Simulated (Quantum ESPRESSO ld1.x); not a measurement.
Values are calculated unless marked as measured or tabulated.
Problem. The aim is the americium ion Am3+ in [Rn] 5f6. What will ld1.x (Quantum ESPRESSO 7.5) do with this input?

```
 &input
    zed=95.0,
    iswitch=1,
    rel=1,
    dft='PBESOL',
    config='[Rn] 5f6 7s4',
    prefix='ld1',
    max_out_wfc=37,
    file_charge='ld1.rho',
 /
```

Solution. Refused. The program stops in el_config with "wrong occupancy:4": an s shell holds at most 2 electrons.

Output (excerpt):

```
     Program LD1 v.7.5 starts

 %%%%%%%%%%%%%%%%%%%%%%%%%%%%%%%%%%%%%%%%%%%%%%%%%%%%%%%%%%%%%%%%%%%%%%%%%%%%%%
     Error in routine el_config (17):
     wrong occupancy:4
 %%%%%%%%%%%%%%%%%%%%%%%%%%%%%%%%%%%%%%%%%%%%%%%%%%%%%%%%%%%%%%%%%%%%%%%%%%%%%%

     stopping ...
```

Run on one thread of a shared host, so times are rough (Intel(R) Xeon(R) Processor @ 2.60GHz): 0.16 s of CPU time, 0.73 s wall.
